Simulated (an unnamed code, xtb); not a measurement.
Molecule: MgBr (charge 0, doublet). SMILES: [Mg][Br]

Atoms: Mg1, Br2. Bonds: Mg1-Br2.

Optimised bond lengths (Å) and angles (degrees) at several levels: GFN-FF with xtb; GFN1-xTB with xtb; GFN2-xTB with xtb; HF/def2-TZVP with the unnamed code; SVWN5/def2-TZVP with the unnamed code; PBE/def2-TZVP with the unnamed code; r2SCAN/def2-TZVP with the unnamed code.

```json
[
 {"coordinate": "Mg1-Br2", "GFN-FF": "2.435", "GFN1-xTB": "2.477", "GFN2-xTB": "2.431", "HF/def2-TZVP": "2.379", "SVWN5/def2-TZVP": "2.354", "PBE/def2-TZVP": "2.386", "r2SCAN/def2-TZVP": "2.369"}
]
```
